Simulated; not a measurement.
The numbers below are computed, except where a source is named.
Species: Ra+. Configuration: [Rn] 7s1. Level of theory: scalar-relativistic Kohn-Sham, PBE, spin-polarised, spherical densities, point nucleus; open shells are filled with parallel spins first (spin-orbit coupling, left out, can overturn this in heavy ions) (a radial shooting solver on a logarithmic mesh with Libxc functionals).

Normalised radial functions P(r) = r R(r), r in bohr:

```
   r/bohr * 5d down, o 6s up (the largest magnitude, 1.09, reaches the edge; | marks zero, & curves that meet)
0.0005686                             *o
 0.000919                             *o
 0.001485                             * o
   0.0024                             * o
 0.003879                             *  o
 0.006268                             *  o
  0.01013                             * o
  0.01637                             o*
  0.02646                          o  | *
  0.04275                         o   |    *
   0.0691                             o         *
   0.1117                             |     o   *
   0.1805                          * o|
   0.2916             *       o       |
   0.4713                             |*      o
   0.7616                             |     o                    *
    1.231          o                  |                     *
    1.989           o                 |     *
    3.215                         o   *
    5.195                             &
    8.396                             &
    13.57                             &
```

5d down: eigenvalue -74.880 eV, 2 radial nodes at r = 0.166, 0.461 bohr, <r> = 0.996 bohr, 90 % of the charge inside 1.46 bohr. 6s up: eigenvalue -40.655 eV, 5 radial nodes at r = 0.0166, 0.0678, 0.174, 0.386, 0.857 bohr, <r> = 1.67 bohr, 90 % of the charge inside 2.39 bohr.

The run behind this took 0.43 s of wall time on one thread (processor not recorded).
